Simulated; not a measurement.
Values are calculated unless marked as measured or tabulated.
Ionisation ladder of selenium, from Se to Se7+. Each ion is in the ground configuration listed by NIST, and IE = E(next ion) - E(this ion). Level of theory: non-relativistic Kohn-Sham, LDA (Slater exchange, Perdew-Wang correlation), spin-polarised, spherical densities, point nucleus; open shells are filled with parallel spins first (a radial shooting solver on a logarithmic mesh with Libxc functionals).

species,configuration,"IE, Delta-SCF (eV)",-e(HOMO) (eV),HOMO,<r> HOMO (bohr),"IE, NIST (eV)",kind,error (eV)
Se,[Ar] 3d10 4s2 4p4,9.935,5.936,4p down,2.34,9.752,exp.,+0.183
Se+,[Ar] 3d10 4s2 4p3,21.362,16.444,4p up,2.10,21.20,exp.,+0.166
Se2+,[Ar] 3d10 4s2 4p2,31.748,26.428,4p up,1.98,31.70,exp.,+0.051
Se3+,[Ar] 3d10 4s2 4p1,42.758,37.174,4p up,1.88,42.947,exp.,-0.189
Se4+,[Ar] 3d10 4s2,67.530,61.245,4s,1.61,68.3,semi-emp.,-0.770
Se5+,[Ar] 3d10 4s1,82.145,75.672,4s up,1.55,81.83,exp.,+0.315
Se6+,[Ar] 3d10,156.47,141.02,3d,0.612,155.33,exp.,+1.1
Se7+,[Ar] 3d9,188.59,172.23,3d down,0.591,184,theory,+4.6

Reference values: NIST Atomic Spectra Database (exp. = measured, semi-emp. = semi-empirical, theory = theoretical value adopted there). Errors are taken from the NIST values before rounding. The ionisation energy per charge of the ion left behind rises most, in proportion, at Se6+ ([Ar] 3d10), from 13.691 to 22.353 eV. Against the entries that are not theoretical the mean signed error is +0.3 % and the largest +1.9 %. Open shells are spherical and high-spin; term and fine-structure splittings are not resolved.

Timing: 9 timed runs behind this took 0.19 to 6.4 s of wall time each (median 0.23 s), on one thread (processor not recorded).
